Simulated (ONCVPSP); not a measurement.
# What one change does to a pseudopotential (lawrencium (Lr), ONCV)

lawrencium (Lr), optimised norm-conserving Vanderbilt (ONCV), made with ONCVPSP 4.0.1 (PBE, scalar-relativistic). Core [Xe] 4f14 5d10 5f14, reference 6s2 6p6 6d1 7s1.75 (charge +0.25). Waves: 6s+7s: rc 1.75 bohr, ncon 3, nbas 6, qcut 5.6 1/bohr, 2 projectors; 6p: rc 2.20 bohr, ncon 4, nbas 8, qcut 7.2 1/bohr, 2 projectors, debl 3 Ha; 6d: rc 2.50 bohr, ncon 4, nbas 7, qcut 3.9 1/bohr, 2 projectors, debl 0.6 Ha. Local part: polynomial inside 1.60 bohr (lpopt 5, dvloc0 0 Ha). Core correction: Teter function, fcfact 5.25, rcfact 1.7.

Change: s: qcut 3.5; p: qcut 4.5; d: qcut 2.4.

Cutoffs: the cutoffs (Ha) at which the residual kinetic energy of the hardest occupied pseudo-wave falls to 1 and 0.1 mHa per electron; they do not see the model core or the augmentation charge, which bear on the density cutoff. Errors are all-electron minus pseudo energies relative to the spin-unpolarised reference configuration.

Question: How do hardness, ghosts and transferability respond?

Answer: The potential gets harder (14 Ha and 22 Ha → 28 Ha and 53 Ha); the errors of the 4 common tests hardly move; the range in which the s phases agree narrows (upper end 4.4 → 1.5); the range in which the d phases agree narrows (upper end at the end of the scan → 2.0); neither file shows a bound ghost.

| quantity | base | changed |
| --- | --- | --- |
| cutoff, loose | 14 Ha | 28 Ha |
| cutoff, tight | 22 Ha | 53 Ha |
| loose cutoff by channel | s 13 Ha, p 14 Ha, d 6.9 Ha | s 28 Ha, p 7.3 Ha, d 22 Ha |
| bound ghosts | none | none |
| GHOST(+) flags under 300 eV | s at 140.5 eV | s at 98.6 eV, d at 173.1 eV |
| error for 6s2 6p6 6d1 7s2, meV [ΔE -1.46 eV] | -0.1 | -0.2 |
| error for 6s2 6p6 6d1 7s1, meV [ΔE 6.53 eV] | -27 | -29 |
| error for 6s2 6p6 6d1 7s0, meV [ΔE 20.72 eV] | -233 | -246 |
| error for 6s2 6p6 6d1.5 7s1.5, meV [ΔE 0.49 eV] | -3.8 | -3.8 |
| s: phases at 1.77 bohr within 0.05 rad from the reference energy up to (Ha; the scan ends near 5) | 4.4 | 1.5 |
| p: phases at 2.24 bohr within 0.05 rad from the reference energy up to (Ha; the scan ends near 5) | to the end of the scan | to the end of the scan |
| d: phases at 2.54 bohr within 0.05 rad from the reference energy up to (Ha; the scan ends near 5) | to the end of the scan | 2.0 |
| rms error of d²Exc/dni dnj with the model core, mHa | 2.42 | 2.64 |

Time and hardware: two timed runs behind this took 4.7 s of wall time each, on one thread (processor not recorded).
